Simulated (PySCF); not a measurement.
Match each property card to its molecule.

Structures:
1. `F[C@@H]1[Si@@H](CC1)OC`
2. `F[C](F)(F)[GeH2][CH]1CCC1`
3. `[H][Al]([H])[O]CC`
4. `CC(=S)[SiH2][CH2][GeH3]`
5. `C[C@@H]1BCCC[C@H]1C`

Card P (geometry PBE0-D3(BJ)/def2-SVP):
- Rotational constants A, B, C: 2.645, 1.848, 1.183 GHz
- Static isotropic polarisability (wB97X-D/def2-SVPD): 94.9 au
- Isotropic shieldings of nuclei other than C and H, by class (GIAO PBE0/pcSseg-1): 13 (1 B) ppm
- Point group: C1
- 13C chemical shifts (computed TMS as zero) by class (GIAO PBE0/pcSseg-1): 45.3 (1 C), 38.6 (1 C), 38.5 (1 C), 29.7 (1 C), 25.5 (1 C), 23.3 (1 C), 17.4 (1 C) ppm

Card Q (geometry PBE0-D3(BJ)/def2-SVP):
* Rotational constants A, B, C: 2.365, 0.732, 0.647 GHz
* Static isotropic polarisability (CAM-B3LYP/def2-SVPD): 115.5 au
* 13C chemical shifts (computed TMS as zero) by class (GIAO KT3/pcSseg-1): 288.7 (1 C), 49.7 (1 C), -11.3 (1 C) ppm
* HOMO energy (CAM-B3LYP/def2-SVPD): -7.69 eV
* Vertical ionisation energy (ΔSCF CAM-B3LYP/def2-SVPD): 8.39 eV
* Point group: C1

Card R (geometry PBE0-D3(BJ)/def2-SVP):
- Rotational constants A, B, C: 19.313, 2.708, 2.634 GHz
- Static isotropic polarisability (CAM-B3LYP/def2-SVPD): 57.8 au
- Point group: C1
- Dipole moment (CAM-B3LYP/def2-SVPD): 0.93 D
- HOMO energy (CAM-B3LYP/def2-SVPD): -9.38 eV

Card S (geometry PBE0-D3(BJ)/def2-SVP):
- Rotational constants A, B, C: 2.785, 1.962, 1.375 GHz
- Static isotropic polarisability (B3LYP/def2-SVPD): 76.9 au
- 13C chemical shifts (computed TMS as zero) by class (GIAO B3LYP/pcSseg-1): 92.7 (1 C), 54.3 (1 C), 34.8 (1 C), 8.1 (1 C) ppm
- Strongest line among the 10 lowest singlet transitions (TDDFT B3LYP/def2-SVPD): S5 at 7.34 eV (169 nm, f = 0.033)
- Core binding energies (ΔSCF SCAN, pcX-2 on the ionised atom, pcseg-1 elsewhere, spin-free X2C, 2p3/2 from a spin–orbit splitting computed afterwards within the 2p shell): Si2p3/2 107.0, C1s 290.2, C1s 290.8, C1s 292.0, C1s 292.3, O1s 538.0, F1s 692.1, Si1s 1846.9 eV
- Dipole moment (B3LYP/def2-SVPD): 1.16 D
- Isotropic shieldings of nuclei other than C and H, by class (GIAO B3LYP/pcSseg-1): 322 (1 O), 397 (1 F), 329 (1 Si) ppm

Card T (geometry PBE0-D3(BJ)/def2-SVP):
- Rotational constants A, B, C: 2.256, 0.737, 0.658 GHz
- Static isotropic polarisability (B3LYP/def2-SVPD): 90.8 au
- Dipole moment (B3LYP/def2-SVPD): 2.88 D
- Vertical ionisation energy (ΔSCF B3LYP/def2-SVPD): 10.06 eV
- Lowest singlet excitation (TDDFT B3LYP/def2-SVPD): 7.25 eV (171 nm, f = 0.001)

Each SMILES stands for a single optimised conformer of the isolated species, non-relativistic unless stated; the electronic structure was computed with PySCF and density fitting. NMR classes are plain means over equivalent atoms (diastereotopic ones count apart unless rotation or inversion swaps them), as if these changed places fast.

Problem. Which card belongs to which structure?

Solution. P = 5, Q = 4, R = 3, S = 1, T = 2. What ties each card to its structure:
- 1 (card S), C4H9FOSi, monoisotopic mass 120.0 u, 7 heavy atoms: 4 C in 4 classes; core lines of C, F, O and Si; the least shielded carbon (92.7 ppm) is an sp3 C–F carbon; an asymmetric top with C = 1.375 GHz; polarisability 76.9 au for 64 electrons; dipole 1.16 D.
- 2 (card T), C5H9F3Ge, monoisotopic mass 200.0 u, 9 heavy atoms: an asymmetric top with C = 0.658 GHz; polarisability 90.8 au for 98 electrons; dipole 2.88 D.
- 3 (card R), C2H7AlO, monoisotopic mass 74.0 u, 4 heavy atoms: an asymmetric top with C = 2.634 GHz, the highest such constant on the cards; polarisability 57.8 au for 40 electrons; dipole 0.93 D.
- 4 (card Q), C3H10GeSSi, monoisotopic mass 179.9 u, 6 heavy atoms: 3 C in 3 classes; the least shielded carbon (288.7 ppm) is a thiocarbonyl carbon; an asymmetric top with C = 0.647 GHz, the lowest such constant on the cards; polarisability 115.5 au for 90 electrons. NMR values of atoms bound to Ge lack the spin–orbit term that these neighbours bring.
- 5 (card P), C7H15B, monoisotopic mass 110.1 u, 8 heavy atoms: 7 C in 7 classes; the least shielded carbon (45.3 ppm) is an sp3 carbon bound to boron; an asymmetric top with C = 1.183 GHz; polarisability 94.9 au for 62 electrons.

Time and hardware: 14 timed runs behind this (inputs of 11 to 23 atoms) took 14 s to 12 min of wall time each (median 3.8 min), on one thread of various Arm Neoverse and Intel Xeon processors. Among them: KT3/pcSseg-1 NMR shielding (16 atoms), 39 s; PBE0/pcSseg-1 NMR shielding (23 atoms), 55 s; B3LYP/pcSseg-1 NMR shielding (16 atoms), 60 s; PBE0-D3(BJ)/def2-SVP geometry optimisation (5 runs, 11 to 23 atoms), 43 s to 6.2 min each; TDDFT B3LYP/def2-SVPD (2 runs, 16 to 18 atoms), 7.5 to 9.4 min each; TDDFT wB97X-D/def2-SVPD (23 atoms), 12 min. Each time covers all that its run computed. The hosts were shared with other jobs.
